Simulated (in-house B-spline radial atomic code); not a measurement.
Successive ionisation energies of protactinium; each step leads to the configuration of the next row (after the last: [Kr] 4d10 4f5/2(6)). Dirac energy differences include first-order Breit, QED and recoil terms. NIST's values go from ground level to ground level; the uncertainty of those that are theory runs from under 0.1 % in few-electron ions to several per cent in heavy many-electron ones. Computed with an all-electron radial atomic-structure program (B-spline basis): Dirac-Hartree-Fock, jj configuration that fills j = l - 1/2 first, finite nuclei.

A number in brackets counts the electrons of a j subshell.

```tsv
ion	configuration	ionisation energy (eV)	tabulated value (eV)	tabulated kind	computed minus tabulated (eV)	highest orbital	largest mean radius (bohr)
Pa34+	[Kr] 4d10 4f5/2(6) 4f7/2(5)	1408.8	1370	tabulated theory	38.8	4f7/2	0.35222
Pa35+	[Kr] 4d10 4f5/2(6) 4f7/2(4)	1473.6	1450	tabulated theory	23.6	4f7/2	0.34998
Pa36+	[Kr] 4d10 4f5/2(6) 4f7/2(3)	1539.4	1520	tabulated theory	19.4	4f7/2	0.34776
Pa37+	[Kr] 4d10 4f5/2(6) 4f7/2(2)	1606.2	1600	tabulated theory	6.2	4f7/2	0.34555
Pa38+	[Kr] 4d10 4f5/2(6) 4f7/2(1)	1674.1	1670	tabulated theory	4.1	4f7/2	0.34335
```

Time and hardware: 6 timed runs behind this took 0.57 to 0.92 s of wall time each (median 0.68 s), on one thread (processor not recorded).
